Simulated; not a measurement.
Mn V, configuration [Ar] 3d3.

All-electron calculation, non-relativistic Kohn-Sham, PBEsol, spin-polarised, spherical densities, point nucleus; open shells are filled with parallel spins first. Program: a radial shooting solver on a logarithmic mesh with Libxc functionals.

Energy parts (eV):
| part | energy |
|---|---|
| total | -31173.313 |
| kinetic | 31147.784 |
| electron-nucleus | -72888.810 |
| Hartree | 11897.941 |
| exchange-correlation | -1330.229 |

Orbitals (lengths in bohr, moments of r in powers of bohr; r(max) is where P^2 peaks; r(90%) holds 90 % of the orbital's charge):
| orbital | occ. | eigenvalue (eV) | r(90%) | <1/r> | r(max) | <r^4> |
|---|---|---|---|---|---|---|
| 1s up | 1 | -6425.847 | 0.110 | 24.50 | 0.04056 | 0.00006617 |
| 1s down | 1 | -6425.853 | 0.110 | 24.50 | 0.04056 | 0.00006617 |
| 2s up | 1 | -792.6550 | 0.438 | 5.213 | 0.2355 | 0.01555 |
| 2s down | 1 | -790.8554 | 0.437 | 5.222 | 0.2353 | 0.01544 |
| 2p up | 3 | -688.0664 | 0.407 | 5.163 | 0.1896 | 0.01174 |
| 2p down | 3 | -686.7141 | 0.406 | 5.171 | 0.1895 | 0.01162 |
| 3s up | 1 | -142.0550 | 1.25 | 1.679 | 0.7368 | 1.039 |
| 3s down | 1 | -138.1774 | 1.26 | 1.671 | 0.7379 | 1.057 |
| 3p up | 3 | -111.7373 | 1.33 | 1.570 | 0.7440 | 1.321 |
| 3p down | 3 | -107.9106 | 1.34 | 1.561 | 0.7457 | 1.359 |
| 3d up | 3 | -62.5373 | 1.56 | 1.321 | 0.7127 | 2.569 |
| 3d down | 0 | -58.7767 | 1.60 | 1.304 | 0.7194 | 2.822 |
| 4s up | 0 | -42.2040 | 3.09 | 0.6260 | 1.968 | 38.95 |
| 4s down | 0 | -40.5472 | 3.13 | 0.6159 | 1.993 | 40.98 |
| 4p up | 0 | -34.5606 | 3.44 | 0.5629 | 2.173 | 59.34 |

The highest occupied level is 3d up at -62.537 eV. Virial ratio -V/T = 2.00082. For comparison, the ionisation energy in NIST's Atomic Spectra Database is 72.4 eV (semi-empirical). In exact Kohn-Sham theory the highest level is minus the ionisation energy, but local and semilocal functionals leave it too shallow, through self-interaction and a potential that decays too fast; potentials with the right tail come closer. The electron density at the nucleus is 1.055e+04 e/bohr^3. The density falls to 0.001 e/bohr^3 at r = 2.51 bohr.

Run time: the run behind this took 0.18 s on one thread (processor not recorded).
